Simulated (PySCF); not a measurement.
**Correlation energy of As⁻ (arsenic, charge -1)**

[Ar] 3d10 4s2 4p4, high-spin 3P determinant. All numbers are calculated (PySCF 2.14, scalar relativity by spin-free X2C-1e, in aug-cc-pVQZ-DK). Frozen: [Ar] 3d10; 6 electrons correlated.

```tsv
level	correlation energy (mhartree)
CCSD	-122.27
(T)	-5.81
CCSD(T)	-128.08
```

Diagnostics: T1 = 0.014, D1 = 0.0288, largest double amplitude 0.038.

Cost of the coupled-cluster step: roughly 40 core-seconds, for 6 correlated electrons.

Iterations:

```
CC2 = 0
CCSD nocc = (np.int64(4), np.int64(2)), nmo = (79, 79)
frozen orbitals [[0, 1, 2, 3, 4, 5, 6, 7, 8, 9, 10, 11, 12, 13], [0, 1, 2, 3, 4, 5, 6, 7, 8, 9, 10, 11, 12, 13]]
max_cycle = 100
direct = 0
conv_tol = 1e-08
conv_tol_normt = 1e-06
diis_space = 8
diis_start_cycle = 0
Init t2, MP2 energy = -0.106972177599091
Init E_corr(UCCSD) = -0.106972177608367
cycle = 1  E_corr(UCCSD) = -0.118151464708204  dE = -0.0111792871  norm(t1,t2) = 0.0465545
cycle = 2  E_corr(UCCSD) = -0.120868602702059  dE = -0.00271713799  norm(t1,t2) = 0.0175965
cycle = 3  E_corr(UCCSD) = -0.12227695171573  dE = -0.00140834901  norm(t1,t2) = 0.00935829
cycle = 4  E_corr(UCCSD) = -0.122297861441492  dE = -2.09097258e-05  norm(t1,t2) = 0.00371442
cycle = 5  E_corr(UCCSD) = -0.122241492233831  dE = 5.63692077e-05  norm(t1,t2) = 0.00186058
cycle = 6  E_corr(UCCSD) = -0.122262875951002  dE = -2.13837172e-05  norm(t1,t2) = 0.00075242
cycle = 7  E_corr(UCCSD) = -0.122267883658951  dE = -5.00770795e-06  norm(t1,t2) = 0.00027606
cycle = 8  E_corr(UCCSD) = -0.122266478948253  dE = 1.4047107e-06  norm(t1,t2) = 0.000153606
cycle = 9  E_corr(UCCSD) = -0.122266659075099  dE = -1.80126847e-07  norm(t1,t2) = 5.11977e-05
cycle = 10  E_corr(UCCSD) = -0.122266706407555  dE = -4.73324561e-08  norm(t1,t2) = 1.56775e-05
cycle = 11  E_corr(UCCSD) = -0.122266704921794  dE = 1.48576125e-09  norm(t1,t2) = 5.742e-06
cycle = 12  E_corr(UCCSD) = -0.12226675652759  dE = -5.16057962e-08  norm(t1,t2) = 2.12886e-06
cycle = 13  E_corr(UCCSD) = -0.122266754287486  dE = 2.2401043e-09  norm(t1,t2) = 7.71234e-07
UCCSD converged
E(UCCSD) = -2259.131342757618  E_corr = -0.122266754287486
UCCSD(T) correction = -0.00580558837700968
```
